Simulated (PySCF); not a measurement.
C₉H₁₂, triplet, geometry from GFN2-xTB (a higher spin typed on purpose: for a closed-shell molecule this is an excited state). Base run: B3LYP/STO-3G (PySCF).

Geometry (Å):
```xyz
21

C     -2.4385    -1.5830    -0.1745
C     -1.2420    -0.7110    -0.0890
C     -1.2778     0.6554    -0.0939
C     -0.1222     1.4280    -0.0112
C     -0.1146     2.9077    -0.0131
C      1.2041     0.7240     0.0862
C      1.2702    -0.6410     0.0933
C      2.5876    -1.3558     0.1901
C      0.0973    -1.3942     0.0094
H     -2.5008    -2.2345     0.7018
H     -3.3512    -0.9958    -0.2417
H     -2.3737    -2.2374    -1.0484
H     -2.2330     1.1602    -0.1641
H      0.3527     3.2933     0.8990
H     -1.1227     3.3088    -0.0870
H      0.4796     3.2904    -0.8494
H      2.0885     1.3366     0.1495
H      3.4107    -0.6485     0.2487
H      2.6085    -1.9903     1.0752
H      2.7360    -1.9932    -0.6806
H      0.1204    -2.4704     0.0128
```
Charge 0, spin multiplicity 3.
Orbitals are unrestricted.
All else is at PySCF's defaults.

Each row names what was changed in the base input (with any setting that the change needs).

| change | E (Eh) | HOMO (eV) | dipole (D) | <S^2> | core-seconds (rough) | outcome |
|---|---|---|---|---|---|---|
| base | -345.81153 | -0.51 | 0.16 | 2.063 | 20 | converged |
| functional = tpssh | -345.93049 | -0.20 | 0.15 | 2.065 | 40 | converged |
| functional = hse06 | -345.47251 | -0.33 | 0.16 | 2.082 | 50 | converged |
| functional = hf | -343.55656 | -4.43 | 0.12 | 2.520 | 1 | converged |
| functional = wb97m_v | - | - | - | - | - | cut at the time limit |
| functional = r2scan | -345.64517 | 0.10 | 0.16 | 2.083 | 30 | converged |
| functional = camb3lyp | -345.58560 | -1.98 | 0.16 | 2.096 | 30 | converged |
| functional = blyp | -345.57264 | 0.60 | 0.15 | 2.028 | 20 | converged |
| functional = bp86 | -345.80981 | 0.42 | 0.15 | 2.029 | 20 | converged |
| functional = pw91,pw91 | -345.65287 | 0.41 | 0.15 | 2.030 | 20 | converged |
| functional = b97-1 | -345.73623 | -0.41 | 0.16 | 2.062 | 20 | converged |
| functional = wb97x | -345.78570 | -2.91 | 0.16 | 2.104 | 40 | converged |
| functional = pbe | -345.34732 | 0.51 | 0.15 | 2.029 | 20 | converged |

Total energies compare only within one method and basis.

Open shells are given as the SCF converged; they aren't shown to be the lowest states, and a large step between rows can be another state.
